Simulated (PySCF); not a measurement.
CH4AlClO2, singlet, geometry from GFN2-xTB (such geometries of metal compounds can be far from the true shape).

Input for PySCF:
```python
from pyscf import gto, scf, dft
from pyscf.prop import polarizability

mol = gto.M(
    atom='''
Al    0.150632    0.332831    0.168855
Cl   -0.313371   -0.812963    1.775116
O     0.813790    1.832270    0.309803
H     1.162525    2.600880    0.734992
O    -0.181570   -0.339060   -1.299438
C    -0.304939   -0.541399   -2.676911
H     0.273120   -1.422291   -2.967428
H    -1.356200   -0.705511   -2.926792
H     0.061522    0.323209   -3.234311
''',
    basis='6-31g',
    charge=0,
    spin=0,
    verbose=4,
)

mf = dft.RKS(mol)
mf.xc = 'pbe'
mf.kernel()
alpha = mf.Polarizability().polarizability()[2, 2]
print('alpha_zz =', alpha)
```

**Question.** Predict the dipole moment from PBE/6-31G, polarisability in PySCF.

**Answer.** 2.63 D

**Question.** What is the computed nuclear repulsion energy (PBE/6-31G, polarisability)?

**Answer.** 273.6851 Eh

**Question.** What is the computed Mulliken (on the basis functions themselves) charges in atom order (PBE/6-31G, polarisability)?

**Answer.** Al1 1.18, Cl2 -0.28, O3 -0.85, H4 0.41, O5 -0.78, C6 -0.15, H7 0.16, H8 0.16, H9 0.15

**Question.** What polarisability along z does PBE/6-31G, polarisability give?

**Answer.** 53.9 bohr³
